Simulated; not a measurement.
F3S, charge -1, singlet, geometry from GFN2-xTB (a state made from the parent by changing its charge) (a gas-phase anion, which may not be bound at this level); MP2/def2-SV(P).

Here is a job for the program.
Input:
```yaml
crystal:
  periodic: [false, false, false]
  atoms:
    - {symbol: F, position_ang: [1.71325357, -0.67410845, 0.10089376]}
    - {symbol: S, position_ang: [0.19449596, 0.33154171, 0.05171025]}
    - {symbol: F, position_ang: [-1.41601136, 1.18079348, -0.02186657]}
    - {symbol: F, position_ang: [-0.64301281, -1.09609250, -0.17095651]}
basis:
  gaussian:
    orbitals: def2-SV_P_.json
total_charge: -1
magnetization: {spin_polarized: false}
correlation: {method: mp2}
```
The basis file holds def2-SV(P) in the JSON format of the Basis Set Exchange.

Task: Predict the main parts of the log of this run.

Result: 
```
Functional definition: HF
546 factors; integrals over basis functions are off by at most 1.1e-3 eV
mean field evaluation 1: about -18921.1705 eV, gradient 3.0e1 eV
mean field evaluation 2: about -18921.3090 eV, gradient 3.0e1 eV
mean field evaluation 4: about -18923.0677 eV, gradient 3.0e0 eV
mean field evaluation 8: about -18923.0886 eV, gradient 9.6e-2 eV
mean field -18923.08871947 eV, -695.4106839103 hartree, gradient 1.6e-6 eV, S^2 0.000000; 0 other end points of the search recorded, 0 dependent functions left out
8 core orbitals not correlated
reference -18923.08871947 eV, -695.4106839103 hartree; 14, 14 occupied and 38, 38 virtual orbitals, 546 factors
second order -19.20645015 eV of doubles, -0.00000000 eV of singles
Total energy: -18942.29516962 eV, -696.1165079348 hartree
```
